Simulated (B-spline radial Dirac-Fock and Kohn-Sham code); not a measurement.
**U⁸⁰⁺: scattering cross sections and density moments**

System: the U⁸⁰⁺ ion in the configuration [Ne] 3s2.

The run's input, task.json:

```json
{"items": [{
  "Z": 92,
  "q": 80,
  "cfg": [[1, 0, 2], [2, 0, 2], [2, 1, 6], [3, 0, 2]],
  "A": 238,
  "rrms": 5.8571,
  "do": ["scatter"],
  "s": [0.0, 0.05, 0.1, 0.15, 0.2, 0.25, 0.3, 0.35, 0.4, 0.45, 0.5, 0.6, 0.7, 0.8, 0.9, 1.0, 1.1, 1.2, 1.4, 1.6, 1.8, 2.0, 2.5, 3.0, 3.5, 4.0, 5.0, 6.0],
  "pz": [0, 0.1, 0.14, 0.19, 0.26, 0.36, 0.5, 0.69, 0.95, 1.3, 1.8, 2.5, 3.5, 4.8, 6.6, 9.1, 13.0, 17.0, 24.0, 33.0, 46.0],
  "hv_scatter": [1000, 2000, 5000, 10000, 17479.3, 20000, 100000, 200000]
}]}
```

Command: `python xray_run.py task.json out`

The computed values come from a radial B-spline solver: Dirac-Fock orbitals of the configuration average with a finite nucleus.

| Quantity | Value |
| --- | --- |
| Sum of ⟨r⟩ | 0.7222 bohr |
| Sum of ⟨r²⟩ | 0.07070 bohr² |
| Sum of ⟨1/r⟩ | 487.45 per bohr |
| Langevin diamagnetic susceptibility | -0.0560 × 10⁻⁶ cm³/mol |
| Lamb shielding (α²/3)Σ⟨1/r⟩ | 8652 ppm |

Coherent scattering is the Thomson cross section weighted by f₀², without anomalous dispersion; incoherent scattering is Klein-Nishina weighted by S. The Lamb formula is the non-relativistic shielding expression. Electron correlation is left out. A dash stands where the photon energy is too low for the approximation behind that column; near and below the binding energies the other columns are rough too.

```csv
hν (keV),coherent (b),incoherent (b),incoherent per electron (b)
1,95.77,–,–
2,95.69,–,–
5,95.12,–,–
10,93.17,–,–
17.4793,88.26,–,–
20,86.20,–,–
100,30.10,2.684,0.224
200,11.22,3.287,0.274
```
